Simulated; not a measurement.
## Nudged elastic band run: FGaH₄S

Input:

```yaml
crystal:
  periodic: [false, false, false]
  atoms:
    - { symbol: Ga, position_ang: [-0.951109, -0.593952, -0.149318] }
    - { symbol: F, position_ang: [0.38699, -1.699105, 0.311132] }
    - { symbol: H, position_ang: [-1.392049, -0.747666, -1.642142] }
    - { symbol: H, position_ang: [-1.720097, -0.021069, 1.089434] }
    - { symbol: H, position_ang: [1.725643, 0.15027, -0.103726] }
    - { symbol: S, position_ang: [1.004851, 1.261371, -0.400033] }
    - { symbol: H, position_ang: [0.945772, 1.650152, 0.894654] }
basis:
  gaussian: { orbitals: def2-SVP }
hamiltonian:
  xc: b3lyp
  dispersion: d4
neb:
  order_check: false
  images: 9
  f_tol: 0.03
  max_iterations: 60
  final_atoms:
    - { symbol: Ga, position_ang: [-0.8921565, -0.14261454, -0.2331362] }
    - { symbol: F, position_ang: [0.85319776, -1.47798035, 0.22457331] }
    - { symbol: H, position_ang: [-1.33503832, -0.73896093, -1.60440648] }
    - { symbol: H, position_ang: [-1.62819759, -0.11760166, 1.14312473] }
    - { symbol: H, position_ang: [1.36130326, -0.6690201, 0.06889718] }
    - { symbol: S, position_ang: [0.84664517, 1.35591234, -0.44011564] }
    - { symbol: H, position_ang: [0.79424722, 1.79026624, 0.84106409] }
  initial_path:
    images:
      - { positions_ang: [[-0.951109, -0.593952, -0.149318], [0.38699, -1.699105, 0.311132], [-1.392049, -0.747666, -1.642142], [-1.720097, -0.021069, 1.089434], [1.725643, 0.15027, -0.103726], [1.004851, 1.261371, -0.400033], [0.945772, 1.650152, 0.894654]] }
      - { positions_ang: [[-0.94725271, -0.53538771, -0.17264502], [0.46898105, -1.6460321, 0.29645711], [-1.41594689, -0.76735028, -1.63131581], [-1.71252825, -0.03841218, 1.08703823], [1.64534645, 0.04681706, -0.0730559], [1.03019675, 1.28074825, -0.39773026], [0.9312046, 1.65961796, 0.89125265]] }
      - { positions_ang: [[-0.94339642, -0.47682342, -0.19597204], [0.5509721, -1.59295921, 0.28178221], [-1.43984478, -0.78703456, -1.62048962], [-1.70495949, -0.05575535, 1.08464246], [1.5650499, -0.05663588, -0.04238579], [1.05554249, 1.3001255, -0.39542753], [0.91663721, 1.66908391, 0.88785131]] }
      - { positions_ang: [[-0.93954014, -0.41825913, -0.21929906], [0.63296314, -1.53988631, 0.26710732], [-1.46374267, -0.80671884, -1.60966343], [-1.69739074, -0.07309853, 1.08224669], [1.48475335, -0.16008881, -0.01171569], [1.08088824, 1.31950275, -0.39312479], [0.90206981, 1.67854987, 0.88444996]] }
      - { positions_ang: [[-0.93568385, -0.35969484, -0.24262608], [0.71495419, -1.48681342, 0.25243242], [-1.48764055, -0.82640312, -1.59883725], [-1.68982199, -0.09044171, 1.07985092], [1.40445679, -0.26354175, 0.01895442], [1.10623398, 1.33888001, -0.39082205], [0.88750242, 1.68801583, 0.88104862]] }
      - { positions_ang: [[-0.93182756, -0.30113055, -0.26595311], [0.79694524, -1.43374052, 0.23775753], [-1.51153844, -0.8460874, -1.58801106], [-1.68225324, -0.10778488, 1.07745515], [1.32416024, -0.36699469, 0.04962452], [1.13157973, 1.35825726, -0.38851931], [0.87293502, 1.69748178, 0.87764727]] }
      - { positions_ang: [[-0.92389335, -0.26942735, -0.25938972], [0.80819574, -1.44258848, 0.23512069], [-1.47623842, -0.8246621, -1.59129014], [-1.67144211, -0.10974824, 1.09058907], [1.33158885, -0.42739977, 0.05347905], [1.07459282, 1.35778827, -0.39883858], [0.85719746, 1.71603868, 0.87033064]] }
      - { positions_ang: [[-0.91595914, -0.23772414, -0.25282634], [0.81944625, -1.45143645, 0.23248384], [-1.44093839, -0.80323681, -1.59456923], [-1.66063098, -0.1117116, 1.10372298], [1.33901745, -0.48780485, 0.05733359], [1.01760591, 1.35731929, -0.40915784], [0.8414599, 1.73459557, 0.863014]] }
      - { positions_ang: [[-0.90802492, -0.20602094, -0.24626296], [0.83069675, -1.46028442, 0.229847], [-1.40563837, -0.78181152, -1.59784831], [-1.64981985, -0.11367495, 1.1168569], [1.34644605, -0.54820994, 0.06118812], [0.960619, 1.3568503, -0.41947711], [0.82572234, 1.75315246, 0.85569736]] }
      - { positions_ang: [[-0.90009071, -0.17431774, -0.23969958], [0.84194726, -1.46913238, 0.22721015], [-1.37033835, -0.76038622, -1.60112739], [-1.63900872, -0.11563831, 1.12999082], [1.35387466, -0.60861502, 0.06504265], [0.90363208, 1.35638132, -0.42979637], [0.80998478, 1.77170935, 0.84838072]] }
      - { positions_ang: [[-0.8921565, -0.14261454, -0.2331362], [0.85319776, -1.47798035, 0.22457331], [-1.33503832, -0.73896093, -1.60440648], [-1.62819759, -0.11760166, 1.14312473], [1.36130326, -0.6690201, 0.06889718], [0.84664517, 1.35591234, -0.44011564], [0.79424722, 1.79026624, 0.84106409]] }
```

Launched with:

```bash
$ dft run input.yaml --threads 2 --pin off --max-ram 3072MiB --backend cpu --events-out ev --progress --plain --runs-dir out
```

Output, in part (warnings, iteration lines, the closing report on the highest movable image, with atoms numbered from 0):

```
NEB end point (image 0): max|allowed force component| = 1.955e-2 eV/Å (the criterion of neb.relax_end_points is 1.000e-2)
NEB end point (image 10): max|allowed force component| = 2.635e-2 eV/Å (the criterion of neb.relax_end_points is 1.000e-2)
NEB iter   1: max|band force component| = 2.186e0 eV/Å  barrier→ = 0.6677 eV  barrier← = 0.5542 eV  Δτ_max = 0.1980 Å  (278 SCF iters)
NEB iter   2: max|band force component| = 7.887e-1 eV/Å  barrier→ = 0.3649 eV  barrier← = 0.2514 eV  Δτ_max = 0.2000 Å  (249 SCF iters)
NEB iter   3: max|band force component| = 4.169e0 eV/Å  barrier→ = 0.6148 eV  barrier← = 0.5013 eV  Δτ_max = 0.0998 Å  (254 SCF iters)
NEB iter   4: max|band force component| = 9.819e-1 eV/Å  barrier→ = 0.3681 eV  barrier← = 0.2546 eV  Δτ_max = 0.1266 Å  (237 SCF iters)
NEB iter   5: max|band force component| = 3.295e-1 eV/Å  barrier→ = 0.3077 eV  barrier← = 0.1942 eV  CI = image 6  Δτ_max = 0.0375 Å  (240 SCF iters)
NEB iter   6: max|band force component| = 1.090e-1 eV/Å  barrier→ = 0.2923 eV  barrier← = 0.1788 eV  CI = image 6  Δτ_max = 0.0245 Å  (236 SCF iters)
NEB iter   7: max|band force component| = 2.687e-2 eV/Å  barrier→ = 0.2910 eV  barrier← = 0.1775 eV  CI = image 6  Δτ_max = 0.0000 Å  (464 SCF iters)
Total energy: -65986.06724363 eV, -2424.9432442407 hartree
Atom 0 at    -0.894692    -0.346421    -0.199116 Å, force     0.011850    -0.013015     0.008915 eV/Å
Atom 1 at     0.723750    -1.378668     0.250548 Å, force    -0.000841     0.010590    -0.021535 eV/Å
Atom 2 at    -1.338391    -0.774666    -1.628050 Å, force    -0.007454    -0.007338    -0.008504 eV/Å
Atom 3 at    -1.660378    -0.088408     1.132775 Å, force    -0.006934     0.010232     0.005938 eV/Å
Atom 4 at     1.255016    -0.294950     0.003183 Å, force    -0.002825    -0.002340     0.008477 eV/Å
Atom 5 at     0.989032     1.222941    -0.419752 Å, force     0.008771    -0.003126     0.015818 eV/Å
Atom 6 at     0.925663     1.660172     0.860414 Å, force    -0.002567     0.004996    -0.009109 eV/Å
Dipole moment:    -0.056128     0.233291     0.123627 e Å
```

It converged. A vibrational analysis at the climbing image gives one clearly imaginary mode, 720i cm⁻¹: a first-order saddle point. The orbitals stay closed-shell, which can raise the energy where a bond breaks towards radicals; this wasn't checked here.

Final band (atoms are numbered from 1 in the order of the input):

```csv
image,path coordinate (Å),energy (eV),H5–S6 (Å),F2–H5 (Å)
0,0.00,0.000,1.36,2.32
1,0.15,0.006,1.36,2.13
2,0.30,0.025,1.37,1.95
3,0.45,0.065,1.38,1.77
4,0.60,0.137,1.41,1.58
5,0.75,0.236,1.48,1.41
6,0.90,0.291,1.60,1.23
7,1.05,0.239,1.75,1.09
8,1.20,0.161,1.90,1.01
9,1.35,0.122,2.04,0.98
10,1.50,0.113,2.15,0.97
```

Time of the run: 2.3 min on 2 threads of Intel(R) Xeon(R) Platinum 8259CL CPU @ 2.50GHz (Skylake/Cascade Lake), on a shared host, peak memory 0.21 GiB.
